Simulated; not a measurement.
cis-MnBr2(acac)2 (C₁₀H₁₄Br₂MnO₄). Total charge 0; quartet. Geometry PBE-D4/def2-SVP, basis def2-TZVP.

| atom | x (Å) | y (Å) | z (Å) |
| --- | --- | --- | --- |
| Mn1 | 1.0273 | -0.6994 | 0.0838 |
| Br2 | 1.7821 | -2.2197 | 1.7363 |
| Br3 | 2.8912 | -0.9635 | -1.3543 |
| O4 | -0.6253 | -0.4329 | 1.1102 |
| C5 | -0.7672 | 0.2842 | 2.1613 |
| C6 | -2.1026 | 0.1442 | 2.8475 |
| C7 | 0.2191 | 1.1479 | 2.6838 |
| C8 | 1.4657 | 1.3561 | 2.0639 |
| C9 | 2.4529 | 2.3450 | 2.6275 |
| O10 | 1.8720 | 0.7514 | 1.0060 |
| H11 | -2.2565 | 0.9049 | 3.6346 |
| H12 | -2.9160 | 0.2035 | 2.0973 |
| H13 | -2.1582 | -0.8667 | 3.3043 |
| H14 | -0.0154 | 1.7219 | 3.5890 |
| H15 | 2.0295 | 2.9402 | 3.4566 |
| H16 | 2.8052 | 3.0165 | 1.8192 |
| H17 | 3.3426 | 1.7893 | 2.9912 |
| O18 | 0.0900 | -2.0875 | -0.8462 |
| C19 | -0.4991 | -2.0143 | -1.9854 |
| C20 | -0.9974 | -3.3363 | -2.5088 |
| C21 | -0.6870 | -0.8294 | -2.7219 |
| C22 | -0.3002 | 0.4425 | -2.2481 |
| C23 | -0.5748 | 1.6793 | -3.0659 |
| O24 | 0.2996 | 0.6551 | -1.1372 |
| H25 | -1.6089 | -3.2266 | -3.4226 |
| H26 | -0.1219 | -3.9829 | -2.7282 |
| H27 | -1.5826 | -3.8492 | -1.7197 |
| H28 | -1.2031 | -0.8922 | -3.6881 |
| H29 | -1.2484 | 1.4819 | -3.9198 |
| H30 | 0.3922 | 2.0687 | -3.4494 |
| H31 | -1.0047 | 2.4680 | -2.4170 |

```json
{"run": "A", "HOMO (eV)": "-9.17", "LUMO (eV)": "-2.17"}
{"run": "B", "HOMO (eV)": "-5.91", "LUMO (eV)": "-4.14"}
{"run": "C", "HOMO (eV)": "-6.49", "LUMO (eV)": "-4.14"}
{"run": "D", "HOMO (eV)": "-6.89", "LUMO (eV)": "-3.78"}
{"run": "E", "HOMO (eV)": "-9.25", "LUMO (eV)": "-2.09"}
{"run": "F", "HOMO (eV)": "-5.64", "LUMO (eV)": "-4.16"}
```

HSE06 is defined as in plane-wave codes, on full-range PBE exchange. Single mean-field runs in def2-TZVP are fitted with def2-universal-jkfit.

HOMO and LUMO are taken over both spins.

The runs used HSE06, PBE, PBE0, r2SCAN, ωB97M-V, ωB97X-V. Estimate which is which.

A ωB97M-V (range-separated); B r2SCAN (0 % exact exchange); C HSE06 (range-separated); D PBE0 (25 % exact exchange); E ωB97X-V (range-separated); F PBE (0 % exact exchange). Exact exchange lowers occupied and raises empty levels; among semilocal functionals meta-GGAs tend to open the gap a little, and such runs are hard to tell apart. The gap grows from 1.48 eV (PBE) to 7.16 eV (ωB97X-V). At ωB97M-V/def2-TZVP, HSE06-D4/def2-TZVP, PBE0-D4/def2-TZVP, ωB97X-V/def2-TZVP the charge 0 quartet is spin-contaminated (final ⟨S²⟩ up to 3.99, 3.75 for a pure state).

Run times: 6 timed runs behind this (inputs of 31 atoms) took 9 to 24 s of wall time each (median 11 s), on one NVIDIA H100 GPU, with 2 threads of AMD EPYC 7R13. For example: PBE-D4/def2-TZVP single point, 9 s; PBE0-D4/def2-TZVP single point, 9.5 s; wB97X-V/def2-TZVP single point, 13 s; wB97M-V/def2-TZVP single point, 24 s. Launch command: `dft run in.yaml --threads 2 --pin off --events-out ev --progress --plain --max-ram 22528MiB --backend cuda --devices 0, --max-vram 18GiB`. The times give a sense of scale, and aren't a controlled comparison. The hosts and some GPUs were shared, so the times are rough. The program was a development build.
